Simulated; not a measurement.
Bk58+, configuration [Kr] 4d3 (the NIST ground configuration). Method: Dirac Kohn-Sham, BLYP, spin-unpolarised, spherical densities, finite nucleus; open shells fill j = l - 1/2 first; Fermi nuclear charge, rms radius 5.82 fm (estimated from 0.836 A^(1/3) + 0.57 fm); computed with a radial shooting solver on a logarithmic mesh with Libxc functionals.

Normalised radial functions P(r) = r R(r) (large component), r in bohr:

r            4s1/2    4p1/2    4p3/2
0.0005172   0.2531   0.0450   0.0026
0.0006575   0.2956   0.0554   0.0040
0.0008291   0.3415   0.0677   0.0062
0.001054    0.3939   0.0834   0.0096
0.00134     0.4503   0.1033   0.0148
0.001703    0.5092   0.1284   0.0227
0.002148    0.5655   0.1594   0.0343
0.002731    0.6185   0.2002   0.0522
0.003472    0.6591   0.2527   0.0788
0.004378    0.6771   0.3171   0.1162
0.005566    0.6610   0.4007   0.1714
0.007075    0.5939   0.5037   0.2485
0.008995    0.4594   0.6254   0.3525
0.01134     0.2535   0.7556   0.4809
0.01442    -0.0385   0.8883   0.6388
0.01833    -0.3877   0.9898   0.8061
0.02312    -0.7234   1.0138   0.9430
0.02939    -0.9672   0.9008   0.9995
0.03736    -0.9719   0.5863   0.8885
0.0475     -0.6216   0.0481   0.5344
0.0599      0.0548  -0.6128  -0.0498
0.07614     0.8914  -1.2232  -0.7769
0.0968      1.4213  -1.4158  -1.3174
0.1221      1.1880  -0.9228  -1.2795
0.1552      0.0658   0.2559  -0.4464
0.1973     -1.4027   1.5807   0.9066
0.2508     -2.2719   2.2737   1.9945
0.3163     -2.0600   1.9959   2.1411
0.4021     -1.1715   1.1338   1.4400
0.5111     -0.4055   0.4006   0.6005
0.6446     -0.0841   0.0862   0.1537
0.8195     -0.0084   0.0091   0.0200

4s1/2: eigenvalue -4492.7 eV, 3 radial nodes at r = 0.0140, 0.0589, 0.157 bohr, <r> = 0.271 bohr, 90 % of the charge inside 0.385 bohr. 4p1/2: eigenvalue -4327.1 eV, 2 radial nodes at r = 0.0484, 0.148 bohr, <r> = 0.265 bohr, 90 % of the charge inside 0.382 bohr. 4p3/2: eigenvalue -3926.3 eV, 2 radial nodes at r = 0.0589, 0.169 bohr, <r> = 0.293 bohr, 90 % of the charge inside 0.418 bohr.

Cost: the calculation behind this took 0.09 s of wall time on one thread (processor not recorded).
